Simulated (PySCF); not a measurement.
## Finite-field polarisability of Bi²⁺ (bismuth, charge +2)

[Xe] 4f14 5d10 6s2 6p1, 2P determinant. Computed with PySCF 2.14 in aug-cc-pVTZ-PP with one added diffuse shell each of d, f type with ECP60MDF (6s5p5d3f, 67 functions), with a scalar-relativistic core potential. Frozen: 5s2 5p6 5d10. Energy changes in a uniform field (μhartree):

```json
{"axis": "x", "F (au)": "0.0035", "HF": "-99.484", "MP2": "-98.827", "CCSD": "-98.637", "CCSD(T)": "-98.644"}
{"axis": "x", "F (au)": "0.007", "HF": "-397.996", "MP2": "-395.368", "CCSD": "-394.609", "CCSD(T)": "-394.637"}
{"axis": "y", "F (au)": "0.0033", "HF": "-100.691", "MP2": "-100.492", "CCSD": "-100.608", "CCSD(T)": "-100.632"}
{"axis": "y", "F (au)": "0.0066", "HF": "-402.952", "MP2": "-402.156", "CCSD": "-402.620", "CCSD(T)": "-402.713"}
```

By symmetry the remaining axis equals x.

Derive α along x at CCSD(T) from the two fields.

With ΔE = −αF²/2 − γF⁴/24, α = −(16 ΔE(F) − ΔE(2F))/(6F²) = 16.10 bohr³.

And the mean polarisability at each level?

The components xx, yy, zz at CCSD(T) are 16.10, 18.48, 16.10, the third axis being equal by symmetry to one of the two computed. Means: HF 16.99, MP2 16.91, CCSD 16.89, CCSD(T) 16.90 bohr³.

Spin-orbit coupling, absent here, splits the open shell strongly.
